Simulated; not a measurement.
All-electron atom: Lr in [Rn] 5f14 7s1 7p1 6f1 (not the ground configuration). All-electron calculation, scalar-relativistic Kohn-Sham, RPBE, spin-polarised, spherical densities, point nucleus; open shells are filled with parallel spins first (spin-orbit coupling, left out, can overturn this in heavy ions). Program: a radial shooting solver on a logarithmic mesh with Libxc functionals.

Normalised radial functions P(r) = r R(r), r in bohr:

r         6p down    7s up    6f up
0.001216   0.0048   0.0370   0.0000
0.001757   0.0085   0.0434   0.0000
0.002538   0.0148   0.0490   0.0000
0.003638   0.0253   0.0518   0.0000
0.005257   0.0429   0.0488   0.0000
0.007595   0.0703   0.0362   0.0000
0.01089    0.1078   0.0111   0.0000
0.01573    0.1523  -0.0265   0.0000
0.02273    0.1835  -0.0639   0.0001
0.03257    0.1613  -0.0731   0.0002
0.04707    0.0404  -0.0242   0.0006
0.068     -0.1562   0.0682   0.0016
0.09747   -0.2486   0.1002   0.0034
0.1408    -0.0269  -0.0204   0.0060
0.2035     0.3193  -0.1435   0.0070
0.2916     0.1746  -0.0023   0.0036
0.4214    -0.3996   0.2007  -0.0047
0.6088    -0.3452  -0.0020  -0.0118
0.8727     0.4620  -0.3038  -0.0115
1.261      0.9653  -0.1292  -0.0042
1.822      0.7258   0.3731   0.0076
2.632      0.2795   0.6511   0.0259
3.773      0.0566   0.5209   0.0555
5.451      0.0041   0.2010   0.0953
7.876      0.0001   0.0339   0.1492
11.29      0.0000   0.0021   0.2394
16.31      0.0000   0.0000   0.2998
23.57      0.0000   0.0000   0.1353
33.78      0.0000   0.0000   0.0298
48.8       0.0000   0.0000   0.0017

6p down: eigenvalue -37.428 eV, 4 radial nodes at r = 0.0510, 0.145, 0.327, 0.721 bohr, <r> = 1.49 bohr, 90 % of the charge inside 2.16 bohr. 7s up: eigenvalue -11.076 eV, 6 radial nodes at r = 0.0123, 0.0522, 0.135, 0.293, 0.608, 1.39 bohr, <r> = 3.14 bohr, 90 % of the charge inside 4.53 bohr. 6f up: eigenvalue -0.472 eV, 2 radial nodes at r = 0.347, 1.46 bohr, <r> = 15.7 bohr, 90 % of the charge inside 22.1 bohr.

Empty levels of this run are not shown, since the potential may be unsettled where no density lies.

The calculation behind this took 0.88 s of wall time on one thread (processor not recorded).
